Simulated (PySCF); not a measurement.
Isomers of CH7B2N. All species are isolated molecules in the gas phase. One relaxed conformer stands for each flexible species; it need not be the lowest. Strings in code marks are SMILES.

The four lowest singlet excitations (Tamm–Dancoff). The numbers are results of ωB97X-D3(BJ)/def2-TZVP // B3LYP-D3(BJ)/def2-TZVP (PySCF), not measurements. Excitations are Tamm–Dancoff values on a coarser integration grid. The basis has no diffuse functions, so Rydberg states are missing or too high.

| state | energy (eV) | wavelength (nm) | oscillator strength |
|---|---|---|---|
| S1 | 4.67 | 266 | 0.001 |
| S2 | 4.81 | 258 | 0.010 |
| S3 | 5.82 | 213 | 0.002 |
| S4 | 6.09 | 204 | 0.055 |

Task: Which member gives these states?
A) `BCBN`
B) `BC(B)N`
C) `BNBC` (B–N–B–C torsion 180°)
D) `BBCN`

Result: D, `BBCN`
